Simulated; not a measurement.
Worked example: a bond strength in C2H6AlN (SMILES CC#[N+][AlH3-])

The species is C2H6AlN (10 atoms), meant as a singlet with charge 0. SMILES: `CC#[N+][AlH3-]`. Geometry: optimised at B3LYP/def2-SVP.

```xyz
10

C    -1.0092    1.5586   -1.2281
C    -0.3477    0.5409   -0.4291
N     0.1774   -0.2666    0.2050
Al    1.1117   -1.7008    1.3325
H    -1.5169    2.2790   -0.5690
H    -1.7529    1.0890   -1.8896
H    -0.2673    2.0922   -1.8415
H     0.5485   -3.0089    0.6045
H     0.5054   -1.3363    2.7670
H     2.6339   -1.2980    1.0513
```

Wanted: the dissociation energy of the H5–C1 bond into doublet H and doublet C2H5AlN (shapes relaxed at B3LYP/def2-SVP, no zero-point term). 1 Eh = 2625.50 kJ/mol = 27.2114 eV. Totals in Eh; open shells run unrestricted unless said.

```tsv
level	program	C2H6AlN	doublet H	doublet C2H5AlN
PBE/def2-SVP	unnamed code	-376.485601	-0.498629	-375.834418
B3LYP/def2-SVP	unnamed code	-376.834826	-0.501259	-376.174524
wB97M-V/def2-SVP	unnamed code	-376.716169	-0.491712	-376.055388
```

Question: Work out the dissociation energy at each level.

Answer: 
1. PBE/def2-SVP: (-0.498629) + (-375.834418) − (-376.485601) = 0.152554 Eh = 400.5 kJ/mol = 4.15 eV.
2. B3LYP/def2-SVP: (-0.501259) + (-376.174524) − (-376.834826) = 0.159043 Eh = 417.6 kJ/mol = 4.33 eV.
3. wB97M-V/def2-SVP: (-0.491712) + (-376.055388) − (-376.716169) = 0.169069 Eh = 443.9 kJ/mol = 4.60 eV.

The levels span 401 to 444 kJ/mol; no measured value is set beside them. A bond enthalpy at 298 K also holds the loss of zero-point energy and thermal terms.

Run times: 9 timed runs behind this took 0.06 to 20 s of wall time each (median 2.2 s), on one thread of Arm Neoverse V1. Launch command of the longest: `dft run in.yaml --threads 1 --pin off --max-ram 3480MiB --events-out events.jsonl --progress --plain --runs-dir runs`. The hosts were shared, so the times are rough. The program was a development build.
